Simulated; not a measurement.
The input (input.yaml):

```yaml
crystal:
  periodic: [false, false, false]
  atoms:
    - { symbol: Ga, position_ang: [0.0, 0.0, 0.0] }
    - { symbol: Cl, position_ang: [1.5475, 0.0, 1.8865] }
    - { symbol: H, position_ang: [1.7697, 0.0, 0.0287] }
    - { symbol: O, position_ang: [-1.5501, 0.0, -0.895] }
    - { symbol: H, position_ang: [-2.0598, -0.8467, -0.6865] }
basis:
  gaussian: { orbitals: def2-SVP }
hamiltonian:
  xc: revpbe
  dispersion: d4
relax:
  f_tol: 0.15
  max_steps: 25
  restrain:
    - { distance: [1, 2], at: 2.57, k: 30.0 }
    - { distance: [0, 1], at: 2.24, k: 30.0 }
    - { distance: [0, 2], at: 1.57, k: 30.0 }
output:
  orbitals: {}
```

Launched with:

```bash
$ dft run input.yaml --threads 1 --pin off --max-ram 2048MiB --backend cpu --events-out ev --progress --plain --runs-dir out
```

Hardware: 1 thread of Arm Neoverse V1 (shared host).

**Question.** Roughly how long does this run take, and how much memory?

**Answer.** 18 s, with a peak of 0.14 GiB, for 8 ionic steps.
